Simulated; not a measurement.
Computed with an electronic-structure code on PBE0-D4/def2-TZVP structures; ΔE is electronic, products minus reactants. CCSD(T)/CBS is the MP2 limit (def2-TZVPP, def2-QZVPP) plus CCSD(T) − MP2 in def2-TZVPP, frozen cores. Functionals use def2-TZVPP. Each species was taken in one conformer, which may not be the lowest.

`BNCO` + `CC1=CC1C` → `CBNCO` + `CC1C=C1`  (formal exchange of groups at a B–H bond)

Q: Is it downhill or uphill in electronic energy at CCSD(T)/CBS, and by how much? (An estimate is asked.)

A: Computed: Downhill: ΔE = -5.4 kcal/mol.

Q: What do these levels give: PBE-D4, ωB97M-V, r2SCAN, PBE0, HF/def2-TZVPP, CCSD/def2-TZVPP? (Best estimate.)

A: Computed: PBE-D4 -4.5, ωB97M-V -5.5, r2SCAN -5.3, PBE0 -4.9, HF/def2-TZVPP -4.3, CCSD/def2-TZVPP -5.2 kcal/mol.

Largest T1 diagnostic among the species: 0.012.

Wall-clock times of runs on species here: CCSD(T)/def2-TZVPP single point (4 runs), 64 s to 3.1 min each. They ran on 2 to 4 threads of Arm Neoverse V1 or Arm Neoverse V2. Shared hosts; development build.
